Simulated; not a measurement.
Reactions of BGaH5NO, SMILES `OB[NH][GaH2]`.

Calculated with an electronic-structure code (gas phase, PBE0-D4/def2-TZVP geometries, no zero-point term in ΔE). CCSD(T)/CBS adds triple-zeta CCSD(T) − MP2 to the extrapolated MP2 energy (def2 sets, frozen cores). This one scheme is used for every species. Functionals use def2-TZVPP. B3LYP here is the variant with VWN-RPA as its local correlation; programs differ in this. def2 core potentials past Kr. For Ga, Te outer-core shells are correlated without core-valence functions, which leaves a few kJ/mol of doubt a bond. Scalar relativity is left out up to krypton. Each species was taken in one conformer, which may not be the lowest. Close contacts that the SMILES don't draw, and that count in the energies: Ga···O 2.21 Å in `OB[NH][GaH2]`; S···B 2.14 Å in `BCSBO`; Ga···N 2.54 Å in `C[CH](N)[GaH2]`.

```json
{"reaction": "`OB[NH][GaH2]` + `OCF` → `OBOCF` + `[NH2][GaH2]`", "B3LYP-D4 (kcal/mol)": "-8.5"}
{"reaction": "`OB[NH][GaH2]` + H₂Te → `OB[TeH]` + `[NH2][GaH2]`", "B3LYP-D4 (kcal/mol)": "12.1"}
{"reaction": "`OB[NH][GaH2]` + `[AlH2][CH2][SiH3]` → `[SiH3][CH2][GaH2]` + `OB[NH][AlH2]`", "B3LYP-D4 (kcal/mol)": "-10.2"}
{"reaction": "`OB[NH][GaH2]` + `BN[SiH3]` → `B[NH][GaH2]` + `OBN[SiH3]`", "B3LYP-D4 (kcal/mol)": "-3.9"}
{"reaction": "`OB[NH][GaH2]` + `BCS` → `BCSBO` + `[NH2][GaH2]`", "B3LYP-D4 (kcal/mol)": "-0.8"}
{"reaction": "`OB[NH][GaH2]` + CH₃NH₂ → `C[NH][GaH2]` + `NBO`", "B3LYP-D4 (kcal/mol)": "-6.1"}
{"reaction": "`OB[NH][GaH2]` + `C=CCCO` → `OBCCO` + `C=C[NH][GaH2]`", "B3LYP-D4 (kcal/mol)": "21.3"}
{"reaction": "`OB[NH][GaH2]` + `CCl` → `[Cl][GaH2]` + `CNBO`", "B3LYP-D4 (kcal/mol)": "-21.6"}
{"reaction": "`OB[NH][GaH2]` + `CCN` → `C[CH](N)[GaH2]` + `NBO`", "B3LYP-D4 (kcal/mol)": "14.9"}
{"reaction": "`OB[NH][GaH2]` + `C[SiH3]` → `C[SiH2][GaH2]` + `NBO`", "B3LYP-D4 (kcal/mol)": "4.7"}
```

(1) Give the CCSD(T)/CBS values in the same order. (An estimate is asked.)

Largest T1 diagnostic: 0.015, for `C[NH][GaH2]`.

Answers

(1) The program gave: -7.2, 11.6, -9.1, -2.6, -1.3, -4.3, 24.8, -18.7, 16.5, 7.5 kcal/mol.

Wall times of runs on species here (3 to 13 atoms): PBE0-D4/def2-TZVPP single point (27 runs), 0.25 to 7 s each on 2 to 4 threads; B3LYP-D4/def2-TZVPP single point (27 runs), 0.35 to 11 s each on 2 to 4 threads; CCSD(T)/def2-TZVPP single point (27 runs), 0.75 s to 3.7 min each on 2 to 4 threads, plus one NVIDIA H100 GPU for one of the runs; PBE0-D4/def2-TZVP vibrational analysis (24 runs), 1.5 s to 3.2 min each on 2 to 4 threads, plus one NVIDIA H100 GPU for one of the runs. They ran on various AMD EPYC, Arm Neoverse and Intel Xeon processors (where recorded). Some hosts and some GPUs were shared with other jobs. The program was a development build.
